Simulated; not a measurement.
Nudged elastic band run: C₅H₉ClO

input.yaml

```yaml
crystal:
  periodic: [false, false, false]
  atoms:
    - { symbol: C, position_ang: [0.140642, -2.142638, -0.788413] }
    - { symbol: C, position_ang: [0.287437, -1.274021, 0.201218] }
    - { symbol: O, position_ang: [-0.18619, -1.561921, 1.427382] }
    - { symbol: C, position_ang: [1.014206, 0.039219, 0.039321] }
    - { symbol: C, position_ang: [0.195927, 1.314054, 0.264811] }
    - { symbol: C, position_ang: [-1.124819, 1.376169, -0.477094] }
    - { symbol: Cl, position_ang: [-0.107409, 1.57362, 2.051763] }
    - { symbol: H, position_ang: [-0.365775, -3.083516, -0.621331] }
    - { symbol: H, position_ang: [0.534427, -1.936642, -1.772581] }
    - { symbol: H, position_ang: [-0.153163, -0.814494, 2.004616] }
    - { symbol: H, position_ang: [1.877141, 0.059578, 0.70915] }
    - { symbol: H, position_ang: [1.401325, 0.088537, -0.978284] }
    - { symbol: H, position_ang: [0.81768, 2.163109, -0.003389] }
    - { symbol: H, position_ang: [-0.945299, 1.252576, -1.54699] }
    - { symbol: H, position_ang: [-1.609536, 2.337645, -0.314639] }
    - { symbol: H, position_ang: [-1.799597, 0.586124, -0.151238] }
basis:
  gaussian: { orbitals: def2-SVP }
hamiltonian:
  xc: hf
neb:
  order_check: false
  images: 7
  f_tol: 0.05
  max_iterations: 60
  initial_path: idpp
  final_atoms:
    - { symbol: C, position_ang: [0.23747284, -2.58156149, -0.29926183] }
    - { symbol: C, position_ang: [0.4964436, -1.43583156, 0.30481239] }
    - { symbol: O, position_ang: [0.80839535, -1.41510003, 1.62528801] }
    - { symbol: C, position_ang: [0.43406392, -0.08682603, -0.35946588] }
    - { symbol: C, position_ang: [-0.60769315, 0.86544977, 0.22796943] }
    - { symbol: C, position_ang: [-0.50024498, 2.2744816, -0.32777548] }
    - { symbol: Cl, position_ang: [-2.27132664, 0.22954438, -0.09321398] }
    - { symbol: H, position_ang: [0.31205711, -3.51555631, 0.24023419] }
    - { symbol: H, position_ang: [-0.08106264, -2.60347807, -1.33070988] }
    - { symbol: H, position_ang: [1.41294967, -0.71641472, 1.82094475] }
    - { symbol: H, position_ang: [1.41234809, 0.39879532, -0.25111174] }
    - { symbol: H, position_ang: [0.25975842, -0.20660424, -1.42703718] }
    - { symbol: H, position_ang: [-0.52703541, 0.88236188, 1.31155743] }
    - { symbol: H, position_ang: [0.47759616, 2.69713366, -0.08594472] }
    - { symbol: H, position_ang: [-1.26814685, 2.91719278, 0.09970514] }
    - { symbol: H, position_ang: [-0.61857849, 2.27381208, -1.41168865] }
```

Run as:

```bash
$ dft run input.yaml --threads 2 --pin off --max-ram 3072MiB --backend cpu --events-out ev --progress --plain --runs-dir out
```

Output, in part (warnings, iteration lines, the closing report on the highest movable image, with atoms numbered from 0):

```
NEB end point (image 0): max|allowed force component| = 9.082e-3 eV/Å (the criterion of neb.relax_end_points is 1.000e-2)
NEB end point (image 8): max|allowed force component| = 1.617e-2 eV/Å (the criterion of neb.relax_end_points is 1.000e-2)
NEB iter   1: max|band force component| = 3.157e0 eV/Å  barrier→ = 0.9751 eV  barrier← = 0.8648 eV  Δτ_max = 0.2000 Å  (310 SCF iters)
NEB iter   2: max|band force component| = 7.725e-1 eV/Å  barrier→ = 0.4646 eV  barrier← = 0.3543 eV  Δτ_max = 0.0924 Å  (229 SCF iters)
NEB iter   3: max|band force component| = 4.713e-1 eV/Å  barrier→ = 0.4063 eV  barrier← = 0.2960 eV  CI = image 4  Δτ_max = 0.1999 Å  (240 SCF iters)
NEB iter   4: max|band force component| = 3.018e-1 eV/Å  barrier→ = 0.3791 eV  barrier← = 0.2688 eV  CI = image 4  Δτ_max = 0.0934 Å  (235 SCF iters)
NEB iter   5: max|band force component| = 2.774e-1 eV/Å  barrier→ = 0.3560 eV  barrier← = 0.2457 eV  CI = image 4  Δτ_max = 0.1401 Å  (242 SCF iters)
NEB iter   6: max|band force component| = 5.127e-1 eV/Å  barrier→ = 0.3398 eV  barrier← = 0.2295 eV  CI = image 4  Δτ_max = 0.0730 Å  (238 SCF iters)
NEB iter   7: max|band force component| = 3.651e-1 eV/Å  barrier→ = 0.3297 eV  barrier← = 0.2194 eV  CI = image 4  Δτ_max = 0.0733 Å  (246 SCF iters)
NEB iter   8: max|band force component| = 2.277e-1 eV/Å  barrier→ = 0.3214 eV  barrier← = 0.2111 eV  CI = image 4  Δτ_max = 0.1457 Å  (243 SCF iters)
NEB iter   9: max|band force component| = 3.067e-1 eV/Å  barrier→ = 0.3071 eV  barrier← = 0.1968 eV  CI = image 4  Δτ_max = 0.0731 Å  (231 SCF iters)
NEB iter  10: max|band force component| = 2.589e-1 eV/Å  barrier→ = 0.3023 eV  barrier← = 0.1920 eV  CI = image 4  Δτ_max = 0.0732 Å  (238 SCF iters)
NEB iter  11: max|band force component| = 1.692e-1 eV/Å  barrier→ = 0.3000 eV  barrier← = 0.1897 eV  CI = image 4  Δτ_max = 0.0729 Å  (245 SCF iters)
NEB iter  12: max|band force component| = 1.642e-1 eV/Å  barrier→ = 0.2993 eV  barrier← = 0.1890 eV  CI = image 4  Δτ_max = 0.0732 Å  (236 SCF iters)
NEB iter  13: max|band force component| = 2.611e-1 eV/Å  barrier→ = 0.2994 eV  barrier← = 0.1891 eV  CI = image 4  Δτ_max = 0.0365 Å  (218 SCF iters)
NEB iter  14: max|band force component| = 1.173e-1 eV/Å  barrier→ = 0.2989 eV  barrier← = 0.1886 eV  CI = image 4  Δτ_max = 0.0726 Å  (221 SCF iters)
NEB iter  15: max|band force component| = 8.429e-2 eV/Å  barrier→ = 0.2988 eV  barrier← = 0.1885 eV  CI = image 4  Δτ_max = 0.0725 Å  (200 SCF iters)
NEB iter  16: max|band force component| = 8.358e-2 eV/Å  barrier→ = 0.2988 eV  barrier← = 0.1885 eV  CI = image 4  Δτ_max = 0.0725 Å  (194 SCF iters)
NEB iter  17: max|band force component| = 8.271e-2 eV/Å  barrier→ = 0.2988 eV  barrier← = 0.1885 eV  CI = image 4  Δτ_max = 0.0724 Å  (193 SCF iters)
NEB iter  18: max|band force component| = 1.367e-1 eV/Å  barrier→ = 0.2987 eV  barrier← = 0.1885 eV  CI = image 4  Δτ_max = 0.0365 Å  (193 SCF iters)
NEB iter  19: max|band force component| = 8.999e-2 eV/Å  barrier→ = 0.2987 eV  barrier← = 0.1885 eV  CI = image 4  Δτ_max = 0.0366 Å  (181 SCF iters)
NEB iter  20: max|band force component| = 5.425e-2 eV/Å  barrier→ = 0.2987 eV  barrier← = 0.1885 eV  CI = image 4  Δτ_max = 0.0364 Å  (181 SCF iters)
NEB iter  21: max|band force component| = 2.501e-2 eV/Å  barrier→ = 0.2987 eV  barrier← = 0.1885 eV  CI = image 4  Δτ_max = 0.0000 Å  (424 SCF iters)
Total energy: -19825.39462382 eV, -728.5698142902 hartree
Atom 0 at     0.101669    -2.428407    -0.138111 Å, force    -0.000030    -0.000001    -0.000010 eV/Å
Atom 1 at     0.523137    -1.344449     0.491051 Å, force     0.000089    -0.000430     0.000384 eV/Å
Atom 2 at     0.906417    -1.410425     1.788182 Å, force    -0.000186     0.000439    -0.000370 eV/Å
Atom 3 at     0.745319    -0.019553    -0.196361 Å, force     0.000031     0.000047    -0.000083 eV/Å
Atom 4 at    -0.107303     1.205108     0.229036 Å, force    -0.000451    -0.000102     0.000536 eV/Å
Atom 5 at    -0.912437     1.786567    -0.918940 Å, force     0.000039    -0.000010    -0.000099 eV/Å
Atom 6 at    -1.258819     0.846463     1.598662 Å, force     0.000334     0.000073    -0.000395 eV/Å
Atom 7 at     0.004990    -3.364434     0.394546 Å, force    -0.000085    -0.000069    -0.000058 eV/Å
Atom 8 at    -0.135793    -2.408771    -1.191873 Å, force     0.000088     0.000093     0.000042 eV/Å
Atom 9 at     0.492145    -0.720563     2.286489 Å, force     0.000141    -0.000137     0.000105 eV/Å
Atom 10 at     1.795996     0.240753    -0.048965 Å, force    -0.000005    -0.000017     0.000020 eV/Å
Atom 11 at     0.606603    -0.169671    -1.265117 Å, force     0.000017     0.000024    -0.000054 eV/Å
Atom 12 at     0.537311     1.971096     0.647276 Å, force     0.000059     0.000051    -0.000046 eV/Å
Atom 13 at    -0.235618     2.084358    -1.722666 Å, force    -0.000010     0.000008     0.000019 eV/Å
Atom 14 at    -1.474937     2.662084    -0.598330 Å, force    -0.000023     0.000025     0.000012 eV/Å
Atom 15 at    -1.611682     1.047241    -1.310578 Å, force    -0.000006     0.000007    -0.000003 eV/Å
Dipole moment:     0.069682     0.491119    -0.422655 e Å
```

It converged. The profile has 2 maxima (images 4, 7) with wells between them (image 6): this band takes more than one step, which may be the mechanism or a detour left from its start path. A structure lower than the last end lies on the path between it and the top, so the climb from that side starts below the end, which may itself be a saddle point or a shallow side well. A vibrational analysis at the climbing image gives one clearly imaginary mode, 103i cm⁻¹: a first-order saddle point.

Final band (atoms are numbered from 1 in the order of the input):

| image | path coordinate (Å) | energy (eV) | dihedral C2–C4–C5–Cl7 (°) |
| --- | --- | --- | --- |
| 0 | 0.00 | 0.000 | 75 |
| 1 | 0.95 | 0.022 | 63 |
| 2 | 1.90 | 0.100 | 46 |
| 3 | 2.85 | 0.233 | 25 |
| 4 | 3.79 | 0.299 | 2 |
| 5 | 4.96 | 0.213 | -25 |
| 6 | 6.12 | 0.099 | -48 |
| 7 | 7.29 | 0.135 | -59 |
| 8 | 8.45 | 0.110 | -67 |

The run took 6.5 min on 2 threads of Intel(R) Xeon(R) Platinum 8488C (Sapphire Rapids), on a shared host, peak memory 0.53 GiB.
